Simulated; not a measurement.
Consider the formal exchange of groups at a B–C bond: `BCCO` + `N#[C][GaH][OH]` → `[BH2][GaH][OH]` + `N#CCCO`.

Calculated with an electronic-structure code (gas phase, PBE0-D4/def2-TZVP geometries, no zero-point term in ΔE). CCSD(T)/CBS adds triple-zeta CCSD(T) − MP2 to the extrapolated MP2 energy (def2 sets, frozen cores). DFT in def2-TZVPP. B3LYP here is the variant with VWN-RPA as its local correlation; programs differ in this. HSE06 is defined as in plane-wave codes. For Ga outer-core shells are correlated without core-valence functions, which leaves a few kJ/mol of doubt a bond. Scalar relativity is left out up to krypton. One conformer a species, not always the lowest.

```csv
level,ΔE (kJ/mol)
revPBE-D4,62.4
HSE06-D4,65.4
CAM-B3LYP-D4,72.8
r2SCAN,69.8
PBE0,65.1
B3LYP,68.7
CAM-B3LYP,72.7
CCSD(T)/def2-SVP,76.1
```

Q: What does CCSD(T)/CBS give? (Estimate.)

A: The calculation gave: +74.1 kJ/mol. The listed levels differ from it by -11.7, -8.7, -1.3, -4.3, -9.0, -5.4, -1.4, 2.0 kJ/mol.

Largest T1 diagnostic among the species: 0.015.

Leaving LDA and LC-ωPBE aside and taking each functional with its dispersion term where it has one, the values, not all of them listed here, spread over 15.3 kJ/mol, from PBE-D4 to ωB97M-V. From BLYP to BHLYP (50 % exact exchange), in def2-TZVPP and without D4, ΔE moves by +7.9 kJ/mol.

CCSD(T)/CBS has its own doubt, a few kJ/mol and more with outer-core shells, so smaller differences from it don't rank the levels.

Wall-clock times of runs on species here (6 to 11 atoms): PBE-D4/def2-TZVPP single point (4 runs), 1.5 to 4.1 s each; LC-wPBE/def2-TZVPP single point (3 runs), 1.6 to 4.5 s each; B97M-V/def2-TZVPP single point (4 runs), 4 to 9 s each; PBE0-D4/def2-TZVP vibrational analysis (4 runs), 55 s to 2.4 min each. They ran on 2 threads of various AMD EPYC, Arm Neoverse and Intel Xeon processors (where recorded). Some hosts were shared, and the program was a development build.
